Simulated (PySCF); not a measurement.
Isomers of C6H8N2, one GFN2-xTB conformer each. Single-point energies are computed at PBE0/pcSseg-1 (PySCF, gas phase, no added dispersion term), electronic only.

Question: Rank them by PBE0/pcSseg-1 energy, lowest first (kcal/mol).
A. `[CH3:1][CH2:2][c:3]1[n:4][cH:5][cH:6][cH:7][n:8]1` with C1–C2–C3–N4 93°
B. `c1nncc(C)c1C`
C. `[CH2:1]=[CH:2][C:3]([CH:4]=[CH2:5])=[N:6][N:7]=[CH2:8]` with C1–C2–C3–C4 -175°, C2–C3–C4–C5 12°, C3–N6–N7–C8 104°
D. `[NH2:1][CH2:2][c:3]1[cH:4][cH:5][n:6][cH:7][cH:8]1` with H–N1–C2–C3 -60° and 59°, N1–C2–C3–C4 -87° (4-(aminomethyl)pyridine)
E. `Cc1ccc(C)nn1`

Answer: A (0.0), D (6.5), E (19.1), B (21.1), C (77.4).

As drawn, the lowest has an aromatic ring, which the highest lacks; the highest has a C=N bond, an N–N linkage and a C=C bond outside aromatic rings, which the lowest lacks. Neighbours under 2.5 kcal/mol apart (Cc1ccc(C)nn1 and Cc1cnncc1C) can change places with a better method, another conformer or zero-point energy. GFN2-xTB itself gives, in the same order: 0.0, 14.1, 13.9, 14.3, 69.2. Both levels put the same isomer lowest; measured from each level's own lowest isomer, the values differ by up to 8.2 kcal/mol (C=CC(C=C)=NN=C: 69.2 against 77.4).

Question: Which frontier levels, dipoles and rotational constants go with these structures?

Answer: 
| SMILES | HOMO (eV, PBE0/pcSseg-1) | LUMO (eV) | dipole (D) | A, B, C (MHz) |
| --- | --- | --- | --- | --- |
| CCc1ncccn1 | -7.20 | -1.11 | 1.69 | 4806, 1612, 1339 |
| NCc1ccncc1 | -6.99 | -0.78 | 1.25 | 4829, 1497, 1253 |
| Cc1ccc(C)nn1 | -6.43 | -1.22 | 3.99 | 5682, 1552, 1238 |
| Cc1cnncc1C | -6.42 | -1.11 | 5.19 | 3316, 2234, 1357 |
| C=CC(C=C)=NN=C | -6.22 | -1.57 | 1.52 | 2626, 1652, 1043 |

Run times: 5 timed runs behind this (PBE0/pcSseg-1 NMR shielding; inputs of 16 atoms) needed 18 s to 1.7 min of wall time each (median 25 s), on one thread of Arm Neoverse V1 (where recorded). Some hosts were shared with other jobs.
